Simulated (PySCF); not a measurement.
**From computed data to an observable: chemical shift, span and skew from a shielding tensor**

Al(F)(Me)2(OH2) (C₂H₈AlFO), SMILES O.[CH3][Al]([CH3])[F] (of its parts, which are bonded in the computed structure), neutral, multiplicity 1. Atoms are numbered in the order given.

```xyz
13

Al     0.1851     0.1825     0.0494
F      1.0847    -0.6797    -1.1244
C      0.8715     0.0807     1.8772
H      1.2113    -0.9377     2.1327
H      0.1161     0.3770     2.6260
H      1.7372     0.7521     2.0167
C     -0.8356     1.7108    -0.6474
H     -1.6799     1.9945     0.0070
H     -1.2422     1.5313    -1.6590
H     -0.1958     2.6077    -0.7264
O     -1.1978    -1.3068    -0.1217
H     -2.0250    -1.0264    -0.5433
H     -0.7225    -1.8477    -0.7806
```
Charge 0, spin multiplicity 1.

Coordinates come from a B3LYP-D3(BJ)/def2-SVP optimisation. The structure was generated by enumeration; whether it is a known compound was not checked.

GIAO shieldings from PBE/pcSseg-1 in PySCF, non-relativistic, no solvent. The symmetric part of the tensor of C3 has the principal values 189.2, 194.7, 198.2 ppm. The same nucleus in TMS has σ = 182.0 ppm at this level (PySCF, at its B3LYP-D3(BJ)/def2-TZVP geometry).

Q: Work out the isotropic shielding, the ¹³C shift against TMS, the span and the skew.

A: 
σ(iso) = (σ11 + σ22 + σ33)/3 = 194.0 ppm. δ = σ(ref) − σ(iso) = 182.0 − (194.0) = -12.0 ppm.
Span Ω = σ33 − σ11 = 9.0 ppm. Skew κ = 3(σ(iso) − σ22)/Ω = -0.22. Tumbling in solution averages the tensor to δ; in a static solid the shielding alone would spread this spin-1/2 line over Ω.
